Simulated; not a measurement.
The radium ion Ra5+, configuration [Hg] 6p3.

Calculated with a radial shooting solver on a logarithmic mesh with Libxc functionals: non-relativistic Kohn-Sham, LDA (Slater exchange, Perdew-Wang correlation), spin-unpolarised, spherical densities, point nucleus; relativity is left out, which matters for an element this heavy.

Energy parts (eV):
part                       energy
total                  -628127.67
kinetic                 627946.40
electron-nucleus      -1487311.48
Hartree                 241958.81
exchange-correlation    -10721.40

Orbitals (lengths in bohr, moments of r in powers of bohr; <r^-3> diverges for s and p1/2):
| orbital | occ. | eigenvalue (eV) | <r^-3> | <r^2> |
|---|---|---|---|---|
| 1s | 2 | -91555.02 | - | 0.0003951 |
| 2s | 2 | -15753.71 | - | 0.006089 |
| 2p | 6 | -15220.74 | 24460 | 0.004475 |
| 3s | 2 | -3931.047 | - | 0.03699 |
| 3p | 6 | -3672.303 | 5476 | 0.03382 |
| 3d | 10 | -3187.499 | 990.8 | 0.02570 |
| 4s | 2 | -989.1181 | - | 0.1697 |
| 4p | 6 | -871.9882 | 1376 | 0.1713 |
| 4d | 10 | -653.9372 | 226.3 | 0.1726 |
| 4f | 14 | -353.8721 | 55.95 | 0.1700 |
| 5s | 2 | -243.2372 | - | 0.7495 |
| 5p | 6 | -199.8301 | 307.1 | 0.8305 |
| 5d | 10 | -125.3002 | 40.36 | 1.086 |
| 6s | 2 | -73.1441 | - | 3.467 |
| 6p | 3 | -60.3204 | 58.85 | 4.173 |

The highest occupied level is 6p at -60.320 eV. The electron density at the nucleus is 4.904e+05 e/bohr^3. Virial ratio -V/T = 2.00029. Summed over all electrons, <r^2> = 42.84 bohr^2, which gives a Langevin (diamagnetic) susceptibility term of -33.9 x 10^-6 cm^3/mol.

Run time: the calculation behind this took 0.12 s of wall time on one thread (processor not recorded).
